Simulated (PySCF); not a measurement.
MgF2, SMILES [Mg]([F])[F]. Atoms are numbered in the order given.

```xyz
3

Mg     0.0000     0.0000     0.0000
F      0.0000     0.0000    -1.7461
F      0.0000     0.0000     1.7461
```
Charge 0, spin multiplicity 1.

The structure is a stationary point at PBE0-D3(BJ)/def2-TZVP. The isomer is the one that the SMILES or the coordinates give; other isomers of the formula were not compared.

Computed with PySCF with PBE/def2-TZVPD.

Mulliken values depend strongly on the basis, most of all with diffuse functions as here. ESP charges are fitted to the potential on shells at 1.4 to 2.0 van der Waals radii. Atomic charges (e):

```
atom    IAO  meta-Löwdin  ESP fit  Mulliken
----  -----  -----------  -------  --------
Mg1    1.76         1.69     1.24      1.26
F2    -0.88        -0.84    -0.62     -0.63
F3    -0.88        -0.84    -0.62     -0.63
```
